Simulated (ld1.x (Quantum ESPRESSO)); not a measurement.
**How hard is this Zn TM potential?**

Zn (Z = 30), norm-conserving Troullier–Martins (Kleinman–Bylander form), made with ld1.x (Quantum ESPRESSO) 7.5 (BLYP, fully relativistic). Core [Ar], reference 3d10 4s1.5 4p0.5. Waves: 4s (bound): rc 1.45 bohr; 3d (bound): rc 0.90 bohr; 4p (bound): rc 1.90 bohr. Local part: the p channel. Core correction: Bessel-smoothed model core inside 0.95 bohr.

Open shells are filled in proportion to 2j + 1 (rel_dist='average').

The pseudo-atom Hamiltonian at the reference potential is diagonalised in spherical Bessel functions j_l(qr) that vanish at 20 bohr, with q² up to the cutoff. All-electron valence levels (Ry): 4s -0.4958, 3d3/2 -0.8407, 3d5/2 -0.8144, 4p1/2 -0.1234, 4p3/2 -0.1183.

Problem. How do the lowest levels (Ry) of each channel move with the cutoff, and are there ghosts?

Solution.

```tsv
cutoff (Ry)	s #1	s #2	s #3	d3/2 #1	d3/2 #2	d5/2 #1	p1/2 #1	p3/2 #1	f #1	f #2	Σ f·Δε (mRy)
8	-7.8376	-0.4448	-0.0177	0.0407	0.1308	0.0407	-0.1189	-0.1189	0.0911	0.2195	8732.5
18	-10.3413	-0.4629	-0.0193	0.0407	0.1307	0.0407	-0.1197	-0.1197	0.0911	0.2195	8705.0
35	-29.7688	-0.4930	-0.0222	0.0407	0.1305	0.0407	-0.1199	-0.1199	0.0911	0.2195	8659.4
55	-32.8482	-0.4944	-0.0223	0.0406	0.1300	0.0406	-0.1200	-0.1200	0.0911	0.2195	8656.5
90	-36.3232	-0.4955	-0.0224	0.0400	0.1257	0.0400	-0.1200	-0.1200	0.0911	0.2195	8648.4
140	-37.1409	-0.4957	-0.0225	-0.4868	0.0418	-0.4721	-0.1200	-0.1200	0.0911	0.2195	3468.1
230	-37.3521	-0.4958	-0.0225	-0.8351	0.0415	-0.8093	-0.1200	-0.1200	0.0911	0.2195	51.8
400	-37.3794	-0.4958	-0.0225	-0.8405	0.0415	-0.8144	-0.1200	-0.1200	0.0911	0.2195	0.0
```

Result: ghost state, extra bound levels that the all-electron valence spectrum of the same l lacks: s at -508.6 eV (a true bound ghost makes a file unfit for plane-wave use); 10 mRy is reached at 260 Ry and 1 mRy at over 300 Ry.

Its largest configuration-test error is -2735 meV.

The calculation behind this took 5.2 s of wall time on one thread (processor not recorded).
